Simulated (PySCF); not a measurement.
Isomers of C4H9ClSi, one conformer each; single-point electronic energies without zero-point terms and without any empirical dispersion term.

Level: CAM-B3LYP/def2-SVPD in PySCF, non-relativistic, each on one gas-phase PBE0-D3(BJ)/def2-SVP geometry that isn't relaxed in the solvent. The solvent is an IEF-PCM continuum (van der Waals radii × 1.2). Only the electrostatic response of the medium enters.

| isomer | relative energy, gas (kJ/mol) | dipole (D) |
| --- | --- | --- |
| `Cl[SiH]1CCCC1` | 0.0 | 2.27 |
| `Cl[C@@H]1CC[SiH2]C1` | 147.6 | 2.09 |
| `C=C(C[SiH3])CCl` | 242.6 | 1.57 |
| `[SiH3][C@H]1C[C@H](Cl)C1` | 254.5 | 1.78 |

Question: How do the relative energies look in benzene (ε = 2.271)?

Answer: 
```json
{"isomer": "`Cl[SiH]1CCCC1`", "relative energy, solvent (kJ/mol)": "0.0", "E(solvent) − E(gas) (kJ/mol)": "-4.2", "dipole in solvent (D)": "2.59"}
{"isomer": "`Cl[C@@H]1CC[SiH2]C1`", "relative energy, solvent (kJ/mol)": "146.6", "E(solvent) − E(gas) (kJ/mol)": "-5.2", "dipole in solvent (D)": "2.46"}
{"isomer": "`C=C(C[SiH3])CCl`", "relative energy, solvent (kJ/mol)": "240.5", "E(solvent) − E(gas) (kJ/mol)": "-6.2", "dipole in solvent (D)": "1.80"}
{"isomer": "`[SiH3][C@H]1C[C@H](Cl)C1`", "relative energy, solvent (kJ/mol)": "253.1", "E(solvent) − E(gas) (kJ/mol)": "-5.6", "dipole in solvent (D)": "2.03"}
```

The order is unchanged. Conformers: `[Cl:1][SiH:2]1[CH2:3][CH2:4][CH2:5][CH2:6]1` with Cl1–Si2–C3–C4 125°, Si2–C3–C4–C5 -33°, C3–C4–C5–C6 50°, C4–C5–C6–Si2 -39°; `[Cl:1][C@@H:2]1[CH2:3][CH2:4][SiH2:5][CH2:6]1` with Cl1–C2–C3–C4 -69°, C2–C3–C4–Si5 -32°, C3–C4–Si5–C6 8°, C4–Si5–C6–C2 17°; `[CH2:1]=[C:2]([CH2:3][SiH3:4])[CH2:5][Cl:6]` with C1–C2–C3–Si4 -96°, C1–C2–C5–Cl6 -121°; `[SiH3:1][C@H:2]1[CH2:3][C@H:4]([Cl:5])[CH2:6]1` with Si1–C2–C3–C4 99°, C2–C3–C4–Cl5 141°, C3–C4–C6–C2 -19°, Si1–C2–C6–C4 -99°. `C=C(C[SiH3])CCl` gains most from the continuum, while `Cl[SiH]1CCCC1` has the largest gas-phase dipole. The gains span 2.0 kJ/mol, the gas-phase energies 254.5 kJ/mol.

Run times: 8 timed runs behind this (TDDFT CAM-B3LYP/def2-SVPD; inputs of 15 atoms) took 41 to 99 s of wall time each (median 67 s), on one thread (processor not recorded).
